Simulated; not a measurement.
Values are calculated unless marked as measured or tabulated.
Ionisation ladder of californium, from Cf88+ to Cf97+. Each ion is in the ground configuration listed by NIST, and IE = E(next ion) - E(this ion), with E = 0 for the bare nucleus. Code: a radial shooting solver on a logarithmic mesh with Libxc functionals. Model: scalar-relativistic Kohn-Sham, BLYP, spin-polarised, spherical densities, finite nucleus; open shells are filled with parallel spins first (spin-orbit coupling, left out, can overturn this in heavy ions); Fermi nuclear charge, rms radius 5.84 fm (estimated from 0.836 A^(1/3) + 0.57 fm).

| species | configuration | E (hartree) | IE, Delta-SCF (eV) | -e(HOMO) (eV) | HOMO | <r> HOMO (bohr) | IE, NIST (eV) | kind | error (eV) |
|---|---|---|---|---|---|---|---|---|---|
| Cf88+ | [Ne] | -20990.1843 | 30380 | 30164 | 2p | 0.0485 | 29000 | theory | +1379.8 |
| Cf89+ | [He] 2s2 2p5 | -19873.7490 | 30846 | 30632 | 2p down | 0.0483 | 29500 | theory | +1346.0 |
| Cf90+ | [He] 2s2 2p4 | -18740.1793 | 31304 | 31094 | 2p down | 0.0481 | 30000 | theory | +1303.6 |
| Cf91+ | [He] 2s2 2p3 | -17589.7936 | 31919 | 31694 | 2p up | 0.0478 | 30500 | theory | +1418.6 |
| Cf92+ | [He] 2s2 2p2 | -16416.8074 | 32396 | 32172 | 2p up | 0.0475 | 36500 | theory | -4103.9 |
| Cf93+ | [He] 2s2 2p1 | -15226.2715 | 32864 | 32646 | 2p up | 0.0473 | 37100 | theory | -4235.7 |
| Cf94+ | [He] 2s2 | -14018.5292 | 38066 | 37883 | 2s | 0.0503 | 37900 | theory | +166.3 |
| Cf95+ | [He] 2s1 | -12619.6178 | 38569 | 38378 | 2s up | 0.0502 | 38444 | theory | +125.0 |
| Cf96+ | [He] | -11202.2513 | 151348 | 150570 | 1s | 0.0123 | 150593 | theory | +754.9 |
| Cf97+ | 1s1 | -5640.3183 | 153481 | 152696 | 1s up | 0.0123 | 153124 | theory | +356.9 |

Reference values: NIST Atomic Spectra Database (exp. = measured, semi-emp. = semi-empirical, theory = theoretical value adopted there). Errors are taken from the NIST values before rounding. The ionisation energy per charge of the ion left behind rises most, in proportion, at Cf96+ ([He]), from 401.76 to 1560.3 eV. Open shells are spherical and high-spin; term and fine-structure splittings are not resolved. Spin-orbit splitting is averaged out at the scalar-relativistic level.

Cost: 10 timed runs behind this took 0.02 to 0.09 s of wall time each (median 0.07 s), on one thread (processor not recorded).
